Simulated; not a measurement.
`CB[SiH2]Cl` + `[SiH3]N[SiH2]Cl` → `[SiH3]N([SiH2]Cl)[SiH2]Cl` + `BC`  (cleavage of the Si–B bond)

Isolated molecules relaxed with PBE0-D4/def2-TZVP; ΔE leaves out vibrations. CBS: MP2 limit from def2 TZ/QZ plus the TZ coupled-cluster correction, frozen cores. This one scheme is used for every species. Functionals use def2-TZVPP. One conformer a species, not always the lowest.

`CB[SiH2]Cl`:

Z-matrix (Å, degrees):
```
C
B 1 1.551
H 1 1.091 2 116.8
H 1 1.105 2 103.4 3 116.7
H 1 1.093 2 113.8 3 -130.0
Si 2 2.014 1 120.7 3 -16.4
H 2 1.198 1 119.2 3 165.5
Cl 6 2.067 2 113.5 1 -167.0
H 6 1.489 2 111.8 1 -45.8
H 6 1.490 2 109.4 1 73.2
```

`[SiH3]N[SiH2]Cl`:

Z-matrix (Å, degrees):
```
Si
N 1 1.734
H 1 1.484 2 106.6
H 1 1.487 2 112.3 3 120.0
H 1 1.487 2 110.5 3 -119.6
Si 2 1.708 1 127.5 3 -13.2
H 2 1.011 1 116.1 3 179.3
Cl 6 2.065 2 113.2 1 -84.2
H 6 1.479 2 109.4 1 157.8
H 6 1.477 2 108.8 1 33.9
```

`[SiH3]N([SiH2]Cl)[SiH2]Cl`:

```xyz
13

Si   -0.471    1.221    1.141
N     0.008   -0.011   -0.002
Si    1.252   -1.167    0.317
Cl    1.952   -0.760    2.212
Si   -0.861    0.012   -1.492
Cl   -0.119   -1.516   -2.657
H    -1.020    0.644    2.390
H     0.634    2.158    1.452
H    -1.555    1.967    0.437
H     2.399   -1.029   -0.605
H     0.741   -2.554    0.335
H    -0.655    1.276   -2.234
H    -2.306   -0.241   -1.294
```

`BC`:

Cartesian coordinates in Å:
```
B 0.025 -0.829 -0.290
C -0.016 0.656 0.146
H -0.987 -1.446 -0.473
H 1.066 -1.414 -0.389
H -0.910 1.205 -0.156
H -0.059 0.596 1.248
H 0.881 1.232 -0.085
```

CCSD(T)/CBS gives -0.83 eV.

**Question.** Another level gave -0.53 eV. Which?
A. SCS-MP2/def2-TZVPP
B. PBE/def2-TZVPP
C. CCSD/def2-TZVPP
D. PBE0-D4/def2-TZVPP

**Answer.** B. PBE -0.53, SCS-MP2/def2-TZVPP -0.90, CCSD/def2-TZVPP -0.80, PBE0-D4 -0.71 eV.

Largest T1 diagnostic among the species: 0.010.

In def2-TZVPP, CCSD(T) changes the Hartree–Fock value by −0.06 eV (the triples alone add −0.02 eV) and MP2 changes it by −0.18 eV. From PBE to PBE0 (25 % exact exchange), in def2-TZVPP and without D4, ΔE moves by −0.09 eV. The D4 term adds −0.18 eV with B3LYP and −0.10 eV with PBE0; it sums over pairs of atoms, weighted by their polarisabilities, and B3LYP, whose exchange is more repulsive, gets the larger term.

B3LYP here is the variant with VWN-RPA as its local correlation; programs differ in this.

CCSD(T)/CBS has its own doubt, a few kJ/mol and more with outer-core shells, so smaller differences from it don't rank the levels.

Wall times of runs on species here (7 to 13 atoms): PBE0-D4/def2-TZVPP single point (4 runs), 1.3 to 4.7 s each on 2 threads, plus one NVIDIA H100 GPU for one of the runs; PBE0-D4/def2-TZVP relaxation (4 runs), 12 s to 1.9 min each on 2 threads, plus one NVIDIA H100 GPU for one of the runs; CCSD(T)/def2-TZVPP single point (4 runs), 7 s to 2 min each on 2 threads, plus one NVIDIA H100 GPU for one of the runs; PBE0-D4/def2-TZVP vibrational analysis (3 runs), 38 s to 3 min each on 2 threads. They ran on AMD EPYC 7R13 or Arm Neoverse V1 (where recorded). Some hosts and some GPUs were shared, so the times are rough. The program was a development build.
